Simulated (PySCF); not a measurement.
**Ionisation energy of Po²⁺ by level of theory**

Po²⁺ [Xe] 4f14 5d10 6s2 6p2 (3P) → Po³⁺ [Xe] 4f14 5d10 6s2 6p1 (2P), as a difference of total energies. Computed with PySCF 2.14 in aug-cc-pVQZ-DK3 (10s9p7d4f2g, 118 functions), with the spin-free X2C one-electron Hamiltonian (Gaussian nucleus). The calculations carry no spin-orbit coupling.

```csv
method,ionisation energy (eV)
UHF,25.628
M06-L,25.639
M06,25.767
```

Spin-orbit coupling is strong in these open shells (close to jj coupling). The scalar numbers leave it out and a first-order estimate fails, so it can dominate the gap to the real levels.

For comparison: 27.3 ± 0.7 eV (semi-empirical (NIST evaluation); NIST Atomic Spectra Database, ionization energies).
